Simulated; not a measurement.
Ga2H6 (SMILES [GaH3].[GaH3]), charge 0, multiplicity 1, relaxed at each level with the program; harmonic frequencies from differences of analytic forces, average atomic masses, frozen cores.

Task: Give the equilibrium geometry, the harmonic frequencies and the zero-point energy at B3LYP/def2-TZVPP.

Result: 
(charge 0, multiplicity 1):
```xyz
8

Ga     1.3094     0.0065     0.0071
Ga    -1.3094    -0.0065    -0.0071
H     -0.0058     1.1764    -0.0101
H      1.9526     0.0218     1.4203
H      1.9680    -0.0024    -1.3991
H      0.0058    -1.1764     0.0101
H     -1.9680     0.0024     1.3991
H     -1.9526    -0.0218    -1.4203
```
Frequencies (cm⁻¹): 225, 226, 395, 454, 480, 646, 666, 727, 759, 776, 1242, 1292, 1322, 1502, 1993, 1998, 2006, 2013. Zero-point energy 26.76 kcal/mol.

Task: Give the equilibrium geometry, the harmonic frequencies and the zero-point energy at CCSD(T)/cc-pVTZ.

Result: 
(charge 0, multiplicity 1):
```xyz
8

Ga     1.3231     0.0065     0.0072
Ga    -1.3231    -0.0065    -0.0072
H     -0.0058     1.1858    -0.0102
H      1.9813     0.0221     1.4364
H      1.9969    -0.0024    -1.4149
H      0.0058    -1.1858     0.0102
H     -1.9969     0.0024     1.4149
H     -1.9813    -0.0221    -1.4364
```
Frequencies (cm⁻¹): 214, 231, 404, 444, 463, 641, 674, 727, 759, 786, 1237, 1310, 1364, 1503, 1984, 1991, 1993, 2000. Zero-point energy 26.77 kcal/mol.
